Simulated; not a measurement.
Consider the redistribution: `O=CBO[SiH3]` + `N[C](O)(F)[GeH3]` → `O=C[BH][GeH3]` + `NC(O)(F)O[SiH3]`.

Isolated molecules relaxed with PBE0-D4/def2-TZVP; ΔE leaves out vibrations. CCSD(T)/CBS is the MP2 limit (def2-TZVPP, def2-QZVPP) plus CCSD(T) − MP2 in def2-TZVPP, frozen cores. DFT in def2-TZVPP. For Ge outer-core shells are correlated without core-valence functions, which leaves a few kJ/mol of doubt a bond. Scalar relativity is left out up to krypton. Each species was taken in one conformer, which may not be the lowest.

(1) Is it downhill or uphill in electronic energy at CCSD(T)/CBS, and by how much? (Estimate.)

(2) What do these levels give: r2SCAN-D4, PBE, PBE0, HF/def2-TZVPP, CCSD/def2-TZVPP, MP2/CBS(def2)? (Estimate.)

Largest T1 diagnostic among the species: 0.018.

Results:

(1) The program gave: Uphill: ΔE = +125.0 kJ/mol.

(2) Computed: r2SCAN-D4 105.4, PBE 105.7, PBE0 109.1, HF/def2-TZVPP 124.4, CCSD/def2-TZVPP 124.0, MP2/CBS(def2) 131.0 kJ/mol.

From PBE to PBE0 (25 % exact exchange), in def2-TZVPP and without D4, ΔE moves by +3.5 kJ/mol.

Wall times of runs on species here (9 to 12 atoms): PBE0-D4/def2-TZVPP single point (4 runs), 2.2 to 4.2 s each; CCSD(T)/def2-TZVPP single point (4 runs), 1.7 to 8.2 min each. They ran on 2 to 4 threads of Arm Neoverse V1 (where recorded). Some hosts were shared with other jobs. The program was a development build.
